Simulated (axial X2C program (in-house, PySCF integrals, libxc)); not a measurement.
## Spin–orbit effects down a group: molecules with Li (ions), CCSD(T)

Calculated with an axial X2C code built on PySCF integrals, spin-free (one-electron X2C) or two-component (2c: spin–orbit coupling with atomic mean-field Coulomb and Gaunt terms, which also bring small scalar terms), in Dyall basis sets with cores contracted in-house; open shells are unrestricted.

Basis sets: Cs dyall-cv3z, Fr dyall-cv3z, H dyall-v3z, K dyall-cv3z, Li dyall-cv3z, Na dyall-cv3z, Rb dyall-cv3z. Frozen shells (counts by l): LiH⁺ Li 1s, H none, 1 electrons correlated; LiNa⁺ Na 1s, Li 1s, 9 electrons correlated; LiK⁺ K 2s1p, Li 1s, 9 electrons correlated; LiRb⁺ Rb 3s2p1d, Li 1s, 9 electrons correlated; LiCs⁺ Cs 4s3p2d, Li 1s, 9 electrons correlated; LiFr⁺ Fr 5s4p3d1f, Li 1s, 9 electrons correlated. Coupled cluster in natural virtuals with an MP2 remainder. Where the outer core of a metal is frozen, bonds come out longer and ionisation energies lower. Frozen cores can differ along the series, which adds to the trend.

```tsv
molecule	spin-free state	Re (Å)	ωe (cm⁻¹)	De (eV)	2c state	Re 2c (Å)	ωe 2c (cm⁻¹)	De 2c (eV)
LiH⁺	M_S = 1/2, Λ = 0	2.219	422.4	0.13	Ω = 1/2	2.219	422.4	0.13
LiNa⁺	M_S = 1/2, Λ = 0	3.388	190.3	1.01	Ω = 1/2	3.388	190.3	1.01
LiK⁺	M_S = 1/2, Λ = 0	3.878	153.0	0.59	Ω = 1/2	3.877	153.3	0.59
LiRb⁺	M_S = 1/2, Λ = 0	4.059	137.7	0.50	Ω = 1/2	4.058	137.8	0.50
LiCs⁺	M_S = 1/2, Λ = 0	4.303	124.2	0.40	Ω = 1/2	4.302	124.3	0.40
LiFr⁺	M_S = 1/2, Λ = 0	4.324	123.3	0.41	Ω = 1/2	4.310	124.2	0.42
```

Task: Work out the shifts from the spin-free to the two-component result.

Result: 

| molecule | 2c state | ΔRe (Å) | Δωe (cm⁻¹) | ΔDe (eV) |
| --- | --- | --- | --- | --- |
| LiH⁺ | Ω = 1/2 | 0.000 | 0.0 | 0.00 |
| LiNa⁺ | Ω = 1/2 | 0.000 | 0.0 | 0.00 |
| LiK⁺ | Ω = 1/2 | -0.001 | noise | 0.00 |
| LiRb⁺ | Ω = 1/2 | -0.001 | noise | 0.00 |
| LiCs⁺ | Ω = 1/2 | -0.001 | 0.1 | 0.00 |
| LiFr⁺ | Ω = 1/2 | -0.014 | noise | 0.01 |

Shifts of one unit in the last digit are rounding. Where the truncated virtual spaces of the two runs make Δωe unreliable it is marked noise.

Fragments in 2c: Li+ + H, Na+ + Li, K+ + Li, Rb+ + Li, Cs+ + Li, Fr+ + Li. Each entry is the lowest single determinant of a limited PBE0 search at one distance. De goes to single-determinant-based atoms at the same level (for ions the charge split of lowest energy) and is withheld (n/a) where an atom does not fit its ground term or J level. Main or longest-lived isotopes.

Timing: 12 timed runs behind this (inputs of 2 atoms) needed 0.15 to 19 s of wall time each (median 8.4 s), on one thread of AMD EPYC 9R45 (Zen 5) or Arm Neoverse V1 (where recorded). Some hosts were shared with other jobs, which can slow a run.
